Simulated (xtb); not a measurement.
The xtb input:
```
$ xtb coord --gfn 2 --chrg 1 --uhf 1 --json

# file coord
$coord
     -4.6841079301      -0.5801210326      -0.3578231944  c
     -2.1863669602      -1.8156820819      -0.7475810406  c
      1.1540620182       0.3976762711       0.1838918003  i
     -4.9994096977      -0.0019267081       1.6047516456  h
     -6.1685716292      -1.9044747378      -0.8998154308  h
     -4.9076899127       1.1527854704      -1.4679898605  h
     -1.9795970961      -3.5560188368       0.3728435502  h
     -1.8871689472      -2.3923885495      -2.7236294389  h
$end
```

Problem. What does this run give for the total energy, partial charges in atom order?

Solution. 
```yaml
total_energy: -10.1052 Eh
partial_charges_in_atom_order: C1 -0.14, C2 -0.01, I3 0.29, H4 0.16, H5 0.14, H6 0.16, H7 0.19, H8 0.19
```
